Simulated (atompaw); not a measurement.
Before and after: PAW (atompaw) potential for thorium (Th)

```json
{"Element": "Th (Z = 90)", "Generator": "atompaw 4.2.0.5", "Type": "PAW", "Functional": "PBE", "Relativity": "scalar-relativistic", "Frozen core": "[Xe] 4f14 5d10", "Valence charge": "12", "Reference configuration": "5f0 6s2 6p6 6d2 7s0 7p0 (charge +2)", "Partial waves": "6s (bound): rc 2.75 bohr; 7s (bound, empty): rc 3.00 bohr; 6p (bound): rc 2.40 bohr; 7p (bound, empty): rc 3.00 bohr; 6d (bound): rc 3.00 bohr; 6d channel at 0.1 Ry: rc 3.00 bohr; 5f (bound, empty): rc 3.00 bohr; 5f channel at 0.35 Ry: rc 2.20 bohr", "Local potential": "bessel scheme, radius 2.80 bohr", "Core correction": "smooth core density matched at 2.95 bohr", "Augmentation charge": "sinc compensation charge, radius 2.50 bohr; PAW radius 3.00 bohr; waves and projectors: custom polynom2 7 10 vanderbiltortho"}
```

Change: reference 5f0 6s2 6p6 6d2 7s1.75 7p0.25.

Cutoffs: the cutoffs (Ry, on a coarse ladder) from which the occupation-weighted sum of valence levels, in a spherical-Bessel basis at the reference potential, stays within 10 and 1 mRy of its value at 400 Ry; they do not see the model core or the augmentation charge, which bear on the density cutoff.

Problem. What does the change do?

Solution. The potential gets neither clearly harder nor softer (25 Ry and 45 Ry → 25 Ry and 45 Ry); the range in which the f phases agree narrows (upper end 2.5 → 1.3); neither file shows a bound ghost.

```csv
quantity,base,changed
"cutoff, loose",25 Ry,25 Ry
"cutoff, tight",45 Ry,45 Ry
bound ghosts,none,none
s: phases at 3.02 bohr within 0.05 rad from the reference energy up to (Ry; the scan ends near 5),-0.8,-0.1
p: phases at 3.02 bohr within 0.05 rad from the reference energy up to (Ry; the scan ends near 5),0.2,1.1
d: phases at 3.02 bohr within 0.05 rad from the reference energy up to (Ry; the scan ends near 5),2.2,3.1
f: phases at 3.02 bohr within 0.05 rad from the reference energy up to (Ry; the scan ends near 5),2.5,1.3
lowest overlap eigenvalue by channel,"s 0.58, p 0.47, d 0.87, f 1.00","s 0.61, p 0.44, d 0.90, f 1.00"
```

 The cutoffs see the waves, projectors and local potential, not the compensation charge or the core.

Cost: of two timed runs behind this, the shorter took 12 s of wall time and the longer 16 s, on one thread (processor not recorded).
